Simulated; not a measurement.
Results of a calculation; reference values are marked as such.
Q: These are the eigenvalues of the occupied orbitals of an atom or ion with whole-number occupations (hartree). Level of theory: scalar-relativistic Kohn-Sham, PBE, spin-polarised, spherical densities, finite nucleus; Fermi nuclear charge, rms radius of each element as measured or else 0.836 A^(1/3) + 0.57 fm (a radial shooting solver on a logarithmic mesh with Libxc functionals).

orbital  eigenvalue
1s down   -5511.969
1s up     -5511.969
2s up     -1075.408
2s down   -1075.408
2p up     -856.5122
2p down   -856.5117
3s up     -281.4474
3s down   -281.4351
3p up     -222.0635
3p down   -222.0502
3d up     -178.5638
3d down   -178.5533
4s up     -77.07805
4s down   -77.07031
4p up     -57.76580
4p down   -57.75949
4d up     -41.18627
4d down   -41.17911
4f up     -24.64058
4f down   -24.62896
5s up     -19.23277
5s down   -19.19746
5p up     -13.00006
5p down   -12.95569
5d up      -7.25816
5d down    -7.20831
6s up      -4.07848
6s down    -4.03885
6p up      -2.56978
6p down    -2.54265
5f up      -2.00691
5f down    -1.95954

Which element is it, and in what charge state? The configuration may be excited. Open shells, if any, are filled with parallel spins first.

A: Z = 102, nobelium, charge +4: No4+ in [Rn] 5f12. The list shows which subshells hold electrons but not how many an open one holds; the 1s level, -5512 hartree, gives Z - s = 105.0 by -(Z - s)^2/2, which with screening and relativity narrows Z to a few neighbours, and the depths of the outer levels then fix element, charge and occupations together.

Timing: the run behind this took 0.36 s of wall time on one thread (processor not recorded).
